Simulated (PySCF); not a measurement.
PySCF input for BrH2NSi, SMILES Br[Si]N (connectivity only; charge and spin as stated), neutral, multiplicity 1, B3LYP/def2-TZVPD. Coordinates come from a PBE0-D3(BJ)/def2-TZVP optimisation. The values are those of a single conformer.

```python
import numpy as np
from pyscf import gto, scf, dft, lo
from pyscf.data import radii
from pyscf.prop.polarizability import rks as pol

mol = gto.M(
    atom='''
    Si    0.74981965   -1.13949333   -0.00000000
    Br   -0.08583784    0.98202374    0.00000000
    N    -0.72794185   -1.98022866   -0.00000000
    H    -1.64893352   -1.56691326   -0.00000000
    H    -0.74862442   -2.98941046    0.00000001
    ''',
    basis='def2-TZVPD',
    charge=0,
    spin=0,
    symmetry=True,
    max_memory=1600,
    verbose=4,
)
mf = dft.RKS(mol, xc='b3lyp').density_fit(auxbasis='def2-universal-jkfit')
mf.grids.level = 3
mf.conv_tol = 1e-10
mf.max_cycle = 100
mf.kernel()
mf.analyze()

# [left out here: the lines that compute and print the populations, bond orders, multipoles, ESP charges and polarizability]
```

Output:

```
[...]
MO #50 (A' #36), energy= 0.194630822394606 occ= 0
MO #51 (A' #37), energy= 0.199175714749354 occ= 0
MO #52 (A' #38), energy= 0.20481548646047 occ= 0
MO #53 (A" #15), energy= 0.237573160064553 occ= 0
MO #54 (A" #16), energy= 0.253958701057526 occ= 0
MO #55 (A' #39), energy= 0.259641589038569 occ= 0
MO #56 (A' #40), energy= 0.276584627222204 occ= 0
MO #57 (A' #41), energy= 0.302945851284432 occ= 0
MO #58 (A' #42), energy= 0.314656558802936 occ= 0
MO #59 (A" #17), energy= 0.317542617183824 occ= 0
MO #60 (A' #43), energy= 0.337003457345705 occ= 0
MO #61 (A" #18), energy= 0.342335362767812 occ= 0
MO #62 (A' #44), energy= 0.360207961132756 occ= 0
MO #63 (A' #45), energy= 0.380414043101078 occ= 0
MO #64 (A' #46), energy= 0.390194048419449 occ= 0
MO #65 (A" #19), energy= 0.420348429908136 occ= 0
MO #66 (A" #20), energy= 0.442906725494125 occ= 0
MO #67 (A' #47), energy= 0.453717984615825 occ= 0
MO #68 (A' #48), energy= 0.467220159266546 occ= 0
MO #69 (A' #49), energy= 0.495636816527031 occ= 0
MO #70 (A" #21), energy= 0.497467841371536 occ= 0
MO #71 (A' #50), energy= 0.501961938494286 occ= 0
MO #72 (A" #22), energy= 0.521957591580284 occ= 0
MO #73 (A' #51), energy= 0.526294607903976 occ= 0
MO #74 (A" #23), energy= 0.540165945297786 occ= 0
MO #75 (A' #52), energy= 0.554833242290826 occ= 0
MO #76 (A' #53), energy= 0.582899447526901 occ= 0
MO #77 (A' #54), energy= 0.593004951956116 occ= 0
MO #78 (A" #24), energy= 0.595508405063425 occ= 0
MO #79 (A' #55), energy= 0.628485223782793 occ= 0
MO #80 (A' #56), energy= 0.713986593822457 occ= 0
MO #81 (A' #57), energy= 0.73224811344441 occ= 0
MO #82 (A' #58), energy= 0.834797619412367 occ= 0
MO #83 (A' #59), energy= 0.874806097743309 occ= 0
MO #84 (A' #60), energy= 0.90193088758703 occ= 0
MO #85 (A" #25), energy= 0.980053103778034 occ= 0
MO #86 (A' #61), energy= 1.00865628283817 occ= 0
MO #87 (A" #26), energy= 1.01505175270012 occ= 0
MO #88 (A' #62), energy= 1.05198566977755 occ= 0
MO #89 (A' #63), energy= 1.07181583288014 occ= 0
MO #90 (A' #64), energy= 1.08766056541622 occ= 0
MO #91 (A" #27), energy= 1.09251505869988 occ= 0
MO #92 (A" #28), energy= 1.13769359697816 occ= 0
MO #93 (A' #65), energy= 1.1486360173071 occ= 0
MO #94 (A" #29), energy= 1.18418471256581 occ= 0
MO #95 (A' #66), energy= 1.19287106092762 occ= 0
MO #96 (A" #30), energy= 1.26674614175572 occ= 0
MO #97 (A' #67), energy= 1.29078607043562 occ= 0
MO #98 (A" #31), energy= 1.35088961164811 occ= 0
MO #99 (A' #68), energy= 1.36181349843699 occ= 0
MO #100 (A' #69), energy= 1.39966699479969 occ= 0
MO #101 (A' #70), energy= 1.45106221710846 occ= 0
MO #102 (A' #71), energy= 1.50104679277718 occ= 0
MO #103 (A" #32), energy= 1.51675158244479 occ= 0
MO #104 (A" #33), energy= 1.52373689734548 occ= 0
MO #105 (A" #34), energy= 1.53791076106532 occ= 0
MO #106 (A' #72), energy= 1.53802339847138 occ= 0
MO #107 (A' #73), energy= 1.54525372100765 occ= 0
MO #108 (A" #35), energy= 1.56706119223493 occ= 0
MO #109 (A' #74), energy= 1.58281725304018 occ= 0
MO #110 (A' #75), energy= 1.6228006168788 occ= 0
MO #111 (A" #36), energy= 1.62291233854836 occ= 0
MO #112 (A' #76), energy= 1.63037081022259 occ= 0
MO #113 (A' #77), energy= 1.70287866895099 occ= 0
MO #114 (A" #37), energy= 1.70395441735131 occ= 0
MO #115 (A' #78), energy= 1.75074675616415 occ= 0
MO #116 (A' #79), energy= 1.79781693203878 occ= 0
MO #117 (A' #80), energy= 1.84665788729079 occ= 0
MO #118 (A" #38), energy= 1.90716651201329 occ= 0
MO #119 (A" #39), energy= 1.92046000745451 occ= 0
MO #120 (A' #81), energy= 1.94820523803727 occ= 0
MO #121 (A' #82), energy= 2.01149278204388 occ= 0
MO #122 (A" #40), energy= 2.06175361597678 occ= 0
MO #123 (A' #83), energy= 2.19166884732907 occ= 0
MO #124 (A" #41), energy= 2.33259389672933 occ= 0
MO #125 (A' #84), energy= 2.34174087679789 occ= 0
MO #126 (A' #85), energy= 2.46856391309748 occ= 0
MO #127 (A' #86), energy= 2.55534229632985 occ= 0
MO #128 (A' #87), energy= 2.68601020954344 occ= 0
MO #129 (A' #88), energy= 2.77241825601647 occ= 0
MO #130 (A' #89), energy= 2.91459482605685 occ= 0
MO #131 (A' #90), energy= 3.18431037366773 occ= 0
MO #132 (A' #91), energy= 3.38947318734033 occ= 0
MO #133 (A" #42), energy= 4.04744794239887 occ= 0
MO #134 (A" #43), energy= 4.13650905091857 occ= 0
MO #135 (A' #92), energy= 4.14306988054308 occ= 0
MO #136 (A" #44), energy= 4.14865339905996 occ= 0
MO #137 (A' #93), energy= 4.17830253423521 occ= 0
MO #138 (A' #94), energy= 4.21510901076186 occ= 0
MO #139 (A' #95), energy= 4.23316616822707 occ= 0
MO #140 (A" #45), energy= 4.24151329877655 occ= 0
MO #141 (A" #46), energy= 4.26347780008165 occ= 0
MO #142 (A' #96), energy= 4.44318009287855 occ= 0
MO #143 (A" #47), energy= 4.72451699945555 occ= 0
MO #144 (A' #97), energy= 4.81607563922772 occ= 0
MO #145 (A" #48), energy= 4.81778520180039 occ= 0
MO #146 (A' #98), energy= 5.0094368085539 occ= 0
MO #147 (A' #99), energy= 5.05226740615329 occ= 0
MO #148 (A' #100), energy= 5.28635232158842 occ= 0
MO #149 (A' #101), energy= 5.74541845685852 occ= 0
MO #150 (A" #49), energy= 6.07403354428678 occ= 0
MO #151 (A' #102), energy= 6.34249115930436 occ= 0
MO #152 (A' #103), energy= 6.62657027276265 occ= 0
MO #153 (A' #104), energy= 7.58723346050203 occ= 0
MO #154 (A' #105), energy= 10.7829993481238 occ= 0
MO #155 (A' #106), energy= 32.0297236741381 occ= 0
 ** Mulliken pop on meta-lowdin orthogonal AOs  **
 ** Mulliken pop  **
pop of  0 Si 1s           1.99999
pop of  0 Si 2s           1.99965
pop of  0 Si 3s           1.67837
pop of  0 Si 4s           0.00957
pop of  0 Si 5s           0.00061
pop of  0 Si 6s           0.00015
pop of  0 Si 2px          1.99986
pop of  0 Si 2py          1.99983
pop of  0 Si 2pz          1.99981
pop of  0 Si 3px          0.88369
pop of  0 Si 3py          0.49442
pop of  0 Si 3pz          0.40419
pop of  0 Si 4px          0.00300
pop of  0 Si 4py          0.00913
pop of  0 Si 4pz          0.00059
pop of  0 Si 5px          0.00125
pop of  0 Si 5py          0.00071
pop of  0 Si 5pz          0.00025
pop of  0 Si 6px          0.00021
pop of  0 Si 6py          0.00006
pop of  0 Si 6pz          0.00003
pop of  0 Si 3dxy         0.00929
pop of  0 Si 3dyz         0.01098
pop of  0 Si 3dz^2        0.00940
pop of  0 Si 3dxz         0.01288
pop of  0 Si 3dx2-y2      0.00619
pop of  0 Si 4dxy         0.00107
pop of  0 Si 4dyz         0.00005
pop of  0 Si 4dz^2        0.00013
pop of  0 Si 4dxz         0.00006
pop of  0 Si 4dx2-y2      0.00150
pop of  0 Si 5dxy         0.00085
pop of  0 Si 5dyz         0.00030
pop of  0 Si 5dz^2        0.00015
pop of  0 Si 5dxz         0.00038
pop of  0 Si 5dx2-y2      0.00032
pop of  0 Si 4f-3         0.00067
pop of  0 Si 4f-2         0.00017
pop of  0 Si 4f-1         0.00021
pop of  0 Si 4f+0         0.00039
pop of  0 Si 4f+1         0.00033
pop of  0 Si 4f+2         0.00017
pop of  0 Si 4f+3         0.00049
pop of  1 Br 1s           1.99997
pop of  1 Br 2s           1.99927
pop of  1 Br 3s           1.99876
pop of  1 Br 4s           1.91894
pop of  1 Br 5s           0.00333
pop of  1 Br 6s           0.00247
pop of  1 Br 7s           0.00110
pop of  1 Br 2px          1.99998
pop of  1 Br 2py          1.99998
pop of  1 Br 2pz          1.99998
pop of  1 Br 3px          1.99976
pop of  1 Br 3py          1.99971
pop of  1 Br 3pz          1.99976
pop of  1 Br 4px          1.88264
pop of  1 Br 4py          1.58499
pop of  1 Br 4pz          1.87837
pop of  1 Br 5px          0.00224
pop of  1 Br 5py          0.00187
pop of  1 Br 5pz          0.00076
pop of  1 Br 6px          0.00033
pop of  1 Br 6py          0.00051
pop of  1 Br 6pz          0.00015
pop of  1 Br 7px          0.00019
pop of  1 Br 7py          0.00045
pop of  1 Br 7pz          0.00025
pop of  1 Br 3dxy         1.99992
pop of  1 Br 3dyz         1.99992
pop of  1 Br 3dz^2        1.99993
pop of  1 Br 3dxz         1.99993
pop of  1 Br 3dx2-y2      1.99992
pop of  1 Br 4dxy         0.00410
pop of  1 Br 4dyz         0.00262
pop of  1 Br 4dz^2        0.00200
pop of  1 Br 4dxz         0.00047
pop of  1 Br 4dx2-y2      0.00434
pop of  1 Br 5dxy         0.00012
pop of  1 Br 5dyz         0.00014
pop of  1 Br 5dz^2        0.00017
pop of  1 Br 5dxz         0.00026
pop of  1 Br 5dx2-y2      0.00029
pop of  1 Br 6dxy         0.00029
pop of  1 Br 6dyz         0.00011
pop of  1 Br 6dz^2        0.00008
pop of  1 Br 6dxz         0.00020
pop of  1 Br 6dx2-y2      0.00011
pop of  1 Br 7dxy         0.00017
pop of  1 Br 7dyz         0.00016
pop of  1 Br 7dz^2        0.00002
pop of  1 Br 7dxz         0.00006
pop of  1 Br 7dx2-y2      0.00009
pop of  1 Br 4f-3         0.00036
pop of  1 Br 4f-2         0.00013
pop of  1 Br 4f-1         0.00032
pop of  1 Br 4f+0         0.00011
pop of  1 Br 4f+1         0.00006
pop of  1 Br 4f+2         0.00013
pop of  1 Br 4f+3         0.00062
pop of  2 N 1s            1.99991
pop of  2 N 2s            1.33258
pop of  2 N 3s            0.00162
pop of  2 N 4s            0.00398
pop of  2 N 5s            0.00167
pop of  2 N 6s            0.00033
pop of  2 N 2px           1.33544
pop of  2 N 2py           1.28323
pop of  2 N 2pz           1.66170
pop of  2 N 3px           0.00111
pop of  2 N 3py           0.00149
pop of  2 N 3pz           0.01286
pop of  2 N 4px           0.00124
pop of  2 N 4py           0.00048
pop of  2 N 4pz           0.00012
pop of  2 N 3dxy          0.00088
pop of  2 N 3dyz          0.00010
pop of  2 N 3dz^2         0.00291
pop of  2 N 3dxz          0.00018
pop of  2 N 3dx2-y2       0.00123
pop of  2 N 4dxy          0.00024
pop of  2 N 4dyz          0.00013
pop of  2 N 4dz^2         0.00046
pop of  2 N 4dxz          0.00005
pop of  2 N 4dx2-y2       0.00090
pop of  2 N 5dxy          0.00053
pop of  2 N 5dyz          0.00042
pop of  2 N 5dz^2         0.00055
pop of  2 N 5dxz          0.00049
pop of  2 N 5dx2-y2       0.00094
pop of  2 N 4f-3          0.00113
pop of  2 N 4f-2          0.00002
pop of  2 N 4f-1          0.00044
pop of  2 N 4f+0          0.00046
pop of  2 N 4f+1          0.00051
pop of  2 N 4f+2          0.00002
pop of  2 N 4f+3          0.00007
pop of  3 H 1s            0.74255
pop of  3 H 2s            0.00517
pop of  3 H 3s            0.00420
pop of  3 H 2px           0.00079
pop of  3 H 2py           0.00049
pop of  3 H 2pz           0.00312
pop of  3 H 3px           0.00019
pop of  3 H 3py           0.00092
pop of  3 H 3pz           0.00122
pop of  4 H 1s            0.74104
pop of  4 H 2s            0.00453
pop of  4 H 3s            0.00396
pop of  4 H 2px           0.00005
pop of  4 H 2py           0.00087
pop of  4 H 2pz           0.00379
pop of  4 H 3px           0.00059
pop of  4 H 3py           0.00033
pop of  4 H 3pz           0.00154
 [note: PySCF takes these on meta-Lowdin orbitals]
 ** Mulliken atomic charges  **
charge of    0Si =      0.45867
charge of    1Br =     -0.29287
charge of    2N =     -0.65044
charge of    3H =      0.24136
charge of    4H =      0.24329
Dipole moment(X, Y, Z, Debye): -1.13950, -2.54101,  0.00000
Mulliken charges [ 0.1266 -0.2739 -0.2936  0.2335  0.2074] spin [0. 0. 0. 0. 0.]
lowdin charges [ 0.2068  0.0691 -0.28    0.0038  0.0004] spin [0. 0. 0. 0. 0.]
meta_lowdin charges [ 0.4587 -0.2929 -0.6504  0.2414  0.2433] spin [0. 0. 0. 0. 0.]
IAO charges [ 0.5178 -0.2899 -0.7865  0.2778  0.2808] spin [0. 0. 0. 0. 0.]
bond order Si1-Br2: Mayer 1.024, Wiberg (Lowdin) 2.151
bond order Si1-N3: Mayer 1.292, Wiberg (Lowdin) 1.915
bond order Br2-N3: Mayer 0.038, Wiberg (Lowdin) 0.405
bond order Si1-H4: Mayer 0.010, Wiberg (Lowdin) 0.197
bond order N3-H4: Mayer 0.942, Wiberg (Lowdin) 1.088
bond order Si1-H5: Mayer -0.017, Wiberg (Lowdin) 0.220
bond order N3-H5: Mayer 0.979, Wiberg (Lowdin) 1.114
bond order H4-H5: Mayer -0.001, Wiberg (Lowdin) 0.127
dipole / D [-1.1395 -2.541   0.    ] traceless quadrupole (Buckingham) / D A [[-1.7425  4.0387 -0.    ]
 [ 4.0387  4.8558 -0.    ]
 [-0.     -0.     -3.1134]]
ESP charges [ 0.0841 -0.1401 -0.5086  0.268   0.2967]
Isotropic polarizability 64.3287829883
Polarizability anisotropy 27.2621243853
 [note: both in bohr^3; PySCF forms this anisotropy from the diagonal elements alone (xx 61.22, yy 81.39, zz 50.38), leaving out xy = -3.52, so the rotation-invariant anisotropy is somewhat larger]
```

Self-consistency was reached.
